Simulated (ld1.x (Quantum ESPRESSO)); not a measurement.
**Building the TM potential for tantalum (Ta) (LDA (PZ), scalar-relativistic).**

Ta, norm-conserving Troullier–Martins (Kleinman–Bylander form), made with ld1.x (Quantum ESPRESSO) 7.5 (LDA (PZ), scalar-relativistic). Core [Xe] 4f14, reference 5d3 6s1 6p0 (charge +1). Waves: 6p (bound, empty): rc 1.30 bohr; 5d (bound): rc 1.60 bohr; 6s (bound): rc 2.65 bohr. Local part: the s channel. Core correction: none.

All-electron outer shells of the reference configuration (LDA (PZ), scalar-relativistic, ld1.x):

| shell | level (eV) | outermost node (bohr) | outermost maximum (bohr) |
| --- | --- | --- | --- |
| 4f | -32.23 | – | 0.44 |
| 6s | -11.91 | 1.32 | 2.64 |
| 5d | -10.76 | 0.65 | 1.58 |
| 6p | -6.79 | 1.58 | 3.44 |

Calculated quality:

```
Cutoffs needed      : 30 Ry and 35 Ry (the cutoffs (Ry, on a coarse ladder) from which the occupation-weighted sum of valence levels, in a spherical-Bessel basis at the reference potential, stays within 10 and 1 mRy of its value at 400 Ry)
Ghost test          : ghost state, extra bound levels that the all-electron valence spectrum of the same l lacks: p at -25.1 eV; a true bound ghost makes a file unfit for plane-wave use (spherical-Bessel basis up to 400 Ry, 20 bohr box)
Configuration tests : 2 of 9 tests not solved or not reliable; not counted: 5d3 6s0 6p1 (solver errors, printed error -2.6 eV); 5d3 6s0 6p2 (solver errors, printed error -90.3 eV)
```

Generation and tests took about 3.3 s on one core of a shared server CPU.
